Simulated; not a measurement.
All-electron atom: Fr66+ in [Ar] 3d3. All-electron calculation, non-relativistic Kohn-Sham, PBE, spin-polarised, spherical densities, point nucleus; open shells are filled with parallel spins first (spin-orbit coupling, left out, can overturn this in heavy ions); relativity is left out, which matters for an element this heavy. Program: a radial shooting solver on a logarithmic mesh with Libxc functionals. Some entries of the table are withheld. Estimate them.

orbital,occ.,eigenvalue (eV),<r^2> (bohr^2)
1s up,1,-94356.28,0.0004038
1s down,1,-94355.99,0.0004038
2s up,1,-20113.20,0.006133
2s down,1,-20089.91,0.006125
2p up,3,-19625.84,0.004506
2p down,3,-19609.24,0.004498
3s up,1,-7992.403,0.03371
3s down,1,-7973.762,0.03379
3p up,3,-7790.542,0.03042
3p down,3,-7769.463,0.03051
3d up,3,(1),0.02246
3d down,0,(2),0.02255

Answer. 
(1) 3d up eigenvalue (eV): -7457.455
(2) 3d down eigenvalue (eV): -7428.463

The run behind this took 0.1 s (wall time) on one thread (processor not recorded).
